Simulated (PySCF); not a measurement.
Isomers of C5H12F3PSi.

All values: PBE0/pcSseg-1 (PySCF) at GFN2-xTB geometries, gas phase, one conformer each.

(1) Rank by HOMO energy, highest first.
A. `[CH3:1][P:2]([CH2:3][SiH3:4])[CH2:5][CH2:6][C:7]([F:8])([F:9])[F:10]` with C1–P2–C3–Si4 -76°, C1–P2–C5–C6 77°, P2–C5–C6–C7 176°
B. `[CH3:1][SiH:2]([CH3:3])[P:4]([CH3:5])[CH2:6][C:7]([F:8])([F:9])[F:10]` with C1–Si2–P4–C5 -163°, Si2–P4–C6–C7 -78°
C. `CP(C(F)(F)F)[Si](C)(C)C`
D. `[CH3:1][CH:2]([CH3:3])[P:4]([CH2:5][SiH3:6])[C:7]([F:8])([F:9])[F:10]` with C1–C2–P4–C5 -159°, C2–P4–C5–Si6 176°

(2) Rank by dipole moment, highest first.
A. `[CH3:1][Si:2]([CH3:3])([CH3:4])[PH:5][CH2:6][C:7]([F:8])([F:9])[F:10]` with Si2–P5–C6–C7 -83°
B. `[CH3:1][P:2]([CH2:3][SiH3:4])[CH2:5][CH2:6][C:7]([F:8])([F:9])[F:10]` with C1–P2–C3–Si4 -76°, C1–P2–C5–C6 77°, P2–C5–C6–C7 176°
C. `[CH3:1][CH2:2][P:3]([CH2:4][SiH3:5])[CH2:6][C:7]([F:8])([F:9])[F:10]` with C1–C2–P3–C4 83°, C2–P3–C4–Si5 178°, C2–P3–C6–C7 91°
D. `[CH3:1][SiH:2]([CH3:3])[P:4]([CH3:5])[CH2:6][C:7]([F:8])([F:9])[F:10]` with C1–Si2–P4–C5 -163°, Si2–P4–C6–C7 -78°
E. `[CH3:1][CH:2]([CH3:3])[P:4]([CH2:5][SiH3:6])[C:7]([F:8])([F:9])[F:10]` with C1–C2–P4–C5 -159°, C2–P4–C5–Si6 176°

## Answers

(1) B (-6.77 eV), A (-6.94 eV), C (-7.12 eV), D (-7.43 eV).

(2) C (3.24 D), D (2.92 D), A (2.76 D), E (2.60 D), B (2.05 D).

All values together:

```
                 SMILES  μ (D)  HOMO (eV)  LUMO (eV)  lowest IAO charge (e)  highest IAO charge (e)  lowest Hirshfeld charge (e)  highest Hirshfeld charge (e)
  CCP(C[SiH3])CC(F)(F)F   3.24      -7.06       0.42             -0.724 (C)              +0.810 (C)                   -0.203 (C)                   +0.312 (Si)
  C[Si](C)(C)PCC(F)(F)F   2.76      -7.05       0.18             -0.716 (C)             +0.895 (Si)                   -0.220 (C)                   +0.355 (Si)
  CP(C[SiH3])CCC(F)(F)F   2.05      -6.94       0.47             -0.723 (C)              +0.810 (C)                   -0.203 (C)                   +0.310 (Si)
CC(C)P(C[SiH3])C(F)(F)F   2.60      -7.43       0.25             -0.728 (C)              +0.618 (C)                   -0.208 (C)                   +0.301 (Si)
CP(C(F)(F)F)[Si](C)(C)C   2.86      -7.12       0.13             -0.715 (C)             +0.890 (Si)                   -0.218 (C)                   +0.355 (Si)
 C[SiH](C)P(C)CC(F)(F)F   2.92      -6.77       0.22             -0.713 (C)              +0.808 (C)                   -0.218 (C)                   +0.311 (Si)
```

Conformers: `[CH3:1][CH2:2][P:3]([CH2:4][SiH3:5])[CH2:6][C:7]([F:8])([F:9])[F:10]` with C1–C2–P3–C4 83°, C2–P3–C4–Si5 178°, C2–P3–C6–C7 91°; `[CH3:1][Si:2]([CH3:3])([CH3:4])[PH:5][CH2:6][C:7]([F:8])([F:9])[F:10]` with Si2–P5–C6–C7 -83°; `[CH3:1][P:2]([CH2:3][SiH3:4])[CH2:5][CH2:6][C:7]([F:8])([F:9])[F:10]` with C1–P2–C3–Si4 -76°, C1–P2–C5–C6 77°, P2–C5–C6–C7 176°; `[CH3:1][CH:2]([CH3:3])[P:4]([CH2:5][SiH3:6])[C:7]([F:8])([F:9])[F:10]` with C1–C2–P4–C5 -159°, C2–P4–C5–Si6 176°; `[CH3:1][SiH:2]([CH3:3])[P:4]([CH3:5])[CH2:6][C:7]([F:8])([F:9])[F:10]` with C1–Si2–P4–C5 -163°, Si2–P4–C6–C7 -78°.

Time and hardware: 6 timed runs behind this (PBE0/pcSseg-1 NMR shielding; inputs of 22 atoms) needed 37 s to 3 min of wall time each (median 59 s), on one thread of Arm Neoverse V1 or Intel Xeon 6975P-C (where recorded). Some hosts were shared with other jobs, which can slow a run.
